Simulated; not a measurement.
Reaction (substitution at a C–C bond): `O=C(O)CS` + `BN` → `BNCS` + `O=CO`

Computed with an electronic-structure code on PBE0-D4/def2-TZVP structures; ΔE is electronic, products minus reactants. CCSD(T)/CBS adds triple-zeta CCSD(T) − MP2 to the extrapolated MP2 energy (def2 sets, frozen cores). This one scheme is used for every species. DFT in def2-TZVPP. One conformer a species, not always the lowest.

```csv
level,ΔE (eV)
LDA (SPW92),0.45
PBE-D4,0.43
r2SCAN-D4,0.49
r2SCANh-D4,0.50
BHLYP-D4,0.49
MP2/def2-SVP,0.46
SCS-MP2/def2-TZVPP,0.47
MP2/def2-QZVPP,0.49
```

Q: What does CCSD(T)/CBS give? (Best estimate.)

A: The calculation gave: +0.48 eV. The listed levels differ from it by -0.03, -0.05, 0.01, 0.02, 0.01, -0.02, -0.01, 0.01 eV.

Largest T1 diagnostic among the species: 0.016.

From PBE to PBE0 (25 % exact exchange), in def2-TZVPP and without D4, ΔE moves by +0.04 eV. Leaving LDA and LC-ωPBE aside and taking each functional with its dispersion term where it has one, the values, not all of them listed here, spread over 0.10 eV, from BLYP-D4 to r2SCAN0-D4. At CCSD(T), def2-SVP lies −0.04 eV from the extrapolated value and def2-TZVPP −0.01 eV.

CCSD(T)/CBS has its own doubt, a few kJ/mol and more with outer-core shells, so smaller differences from it don't rank the levels.

Wall-clock times of runs on species here (5 to 10 atoms): BLYP-D4/def2-TZVPP single point (4 runs), 0.6 to 3.4 s each; CCSD(T)/def2-QZVPP single point (2 runs), 18 s to 8 min each. They ran on 2 threads of various AMD EPYC, Arm Neoverse and Intel Xeon processors (where recorded). Some hosts were shared, so the times are rough. The program was a development build.
